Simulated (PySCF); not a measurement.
CCl (SMILES [C]Cl), doublet, at a GFN2-xTB geometry.

PySCF was given this input:
```python
from pyscf import gto, scf, dft

mol = gto.M(
    atom='''
C    -0.00000000   -0.00000000   -1.17524834
Cl    0.00000000    0.00000000    0.41479353
''',
    basis='def2-svp',
    spin=1,
    verbose=4,
)

mf = dft.UKS(mol)
mf.xc = 'r2scan'
mf.kernel()
```

Task: What does this run give for the dipole moment?

Result: 
```
Property                      Result
------------------------  ----------
dipole moment                 1.96 D
```

This value belongs to the state on which the SCF converged, which isn't shown to be the lowest.
